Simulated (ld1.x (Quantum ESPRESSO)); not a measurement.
## Transferability test, ultrasoft potential for lanthanum (La)

| Quantity | Value |
| --- | --- |
| Element | La |
| Generator | ld1.x (Quantum ESPRESSO) 7.5 |
| Type | ultrasoft |
| Functional | PBE |
| Relativity | scalar-relativistic |
| Frozen core | [Kr] 4d10 |
| Valence charge | 11 |
| Reference configuration | 4f0 5s2 5p6 5d1 6s1.75 6p0.25 |
| Partial waves | 5s (bound): rcut 2.50, rcutus 2.95 bohr; 6s (bound): rcut 2.50, rcutus 2.95 bohr; 5p (bound): rcut 2.50, rcutus 3.05 bohr; 6p (bound): rcut 2.50, rcutus 3.05 bohr; 5d (bound): rcut 2.10, rcutus 2.85 bohr; 5d channel at 5 Ry: rcut 2.10, rcutus 2.85 bohr; 4f (bound, empty): rcut 0.85, rcutus 1.10 bohr; 4f channel at 4.75 Ry: rcut 0.85, rcutus 1.10 bohr |
| Local potential | all-electron potential smoothed inside 0.85 bohr (lloc = -2) |
| Core correction | Bessel-smoothed model core, default radius (core density twice the valence density) |
| Augmentation charge | PSQ, inside the norm-conserving radii |

Energies are relative to the spin-unpolarised reference configuration 4f0 5s2 5p6 5d1 6s1.75 6p0.25; without spin polarisation the order of configurations can differ from experiment. Not all tests gave a result: test run stopped at test 4 of 7 (negative rho).

Its overlap operator is not positive definite in a basis up to 400 Ry (lowest eigenvalue s -0.20, p -0.72), so the file is unfit for use: the generalised eigenproblem breaks down once the basis is large enough, and its test numbers describe a broken file.

```
  valence configuration  charge  ΔE all-electron (eV)  error AE − PS (meV)
4f0 5s2 5p6 5d1 6s2 6p0       0                -0.585                 -0.2
4f0 5s2 5p6 5d1 6s1 6p0      +1                 5.381                 -8.6
4f0 5s2 5p6 5d1 6s0 6p0      +2                16.269                  -57
```

Levels in the configuration 4f0 5s2 5p6 5d1 6s1 6p0:

```
level  all-electron (eV)  pseudo (eV)
   5s            -44.742      -44.616
   5p            -28.201      -28.140
   5d             -8.509       -8.493
   6s             -8.343       -8.363
```

The ghost test of this file was not conclusive.

The run behind this took 2.3 s of wall time on one thread (processor not recorded).
